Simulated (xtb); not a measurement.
xtb input (GFN2-xTB):

```bash
xtb mol.xyz --gfn 2 --ohess tight --chrg 0 --uhf 1
```
mol.xyz:
```
8

Br     2.01987429    -1.17274767     0.39849716
C      0.38449711    -0.36307071     0.10796765
C     -0.85860744    -1.05553755     0.23165548
C     -2.04282316    -0.50846696     0.03961497
Se    -1.63901171     1.36018430    -0.40246979
C      0.21756254     0.95116550    -0.26253735
H     -3.01111096    -0.86100064     0.08092732
H      0.90577758     1.71286562    -0.37496603
```

End of the output:

```
optimized geometry written to: xtbopt.xyz

           -------------------------------------------------
          | TOTAL ENERGY              -16.704596160040 Eh   |
          | TOTAL ENTHALPY            -16.656924052793 Eh   |
          | TOTAL FREE ENERGY         -16.696085575901 Eh   |
          | GRADIENT NORM               0.000096953374 Eh/α |
          | HOMO-LUMO GAP               2.555632105315 eV   |
           -------------------------------------------------

------------------------------------------------------------------------
------------------------------------------------------------------------
 total:
 SCF:
 ANC optimizer:
 analytical hessian:
```
